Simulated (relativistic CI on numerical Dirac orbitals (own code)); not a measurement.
## Sensitivity of the levels of Cf LXXVIII to α and to the nuclear radius

Method of calculation: Dirac-Coulomb-Breit CI, orbitals from a KLI potential per configuration, derivatives by finite differences, unscaled Slater integrals, QED left out (own radial code, finite nucleus).

CI space (outside the closed core [Ne]): 3s2 3p6 3d3, 3s2 3p5 3d4, 3s 3p6 3d4, 3p6 3d5, 3s2 3p6 3d2 4s, 3s2 3p6 3d2 4p, 3s2 3p6 3d2 4d, 3s2 3p5 3d3 4s. Levels of other configurations are missing.

With x = (α/α₀)² − 1 an excitation energy changes as ω = ω₀ + qx; K = 2q/ω₀ is the relative enhancement. Terms are leading LS components, so labels can repeat. The field-shift factor is F = δν/δ⟨r²⟩ for the transition from the lowest level.

Lowest level 3s2 3p6 3d3 2D_3/2.

| Level | ω₀ (cm⁻¹) | q (cm⁻¹) | K | F (GHz/fm²) |
| --- | --- | --- | --- | --- |
| 3s2 3p6 3d3 4F_5/2 | 2113451 | 2.303e+06 | 2.18 | 233 |
| 3s2 3p6 3d3 4P_3/2 | 2183791 | 2.304e+06 | 2.11 | 234 |
| 3s2 3p6 3d3 2H_9/2 | 2208401 | 2.266e+06 | 2.05 | 235 |
| 3s2 3p6 3d3 2G_7/2 | 2226939 | 2.284e+06 | 2.05 | 234 |
| 3s2 3p6 3d3 4P_1/2 | 2247419 | 2.3e+06 | 2.05 | 233 |
| 3s2 3p6 3d3 2D_5/2 | 2547180 | 2.327e+06 | 1.83 | 241 |
| 3s2 3p5 3d4 2P°_3/2 | 3417149 | 377200 | 0.221 | 204 |
| 3s2 3p6 3d3 4F_7/2 | 4321705 | 4.601e+06 | 2.13 | 469 |
| 3s2 3p6 3d3 4F_9/2 | 4373585 | 4.587e+06 | 2.1 | 470 |
| 3s2 3p6 3d3 4P_3/2 | 4451159 | 4.62e+06 | 2.08 | 468 |
| 3s2 3p6 3d3 2H_11/2 | 4471407 | 4.568e+06 | 2.04 | 473 |
| 3s2 3p6 3d3 2P_1/2 | 4484965 | 4.615e+06 | 2.06 | 468 |
| 3s2 3p6 3d3 4P_5/2 | 4487617 | 4.607e+06 | 2.05 | 465 |

At this charge energies of transitions that change n are usually good to better than 1 %, and those within a shell (Δn = 0) to a few per cent.
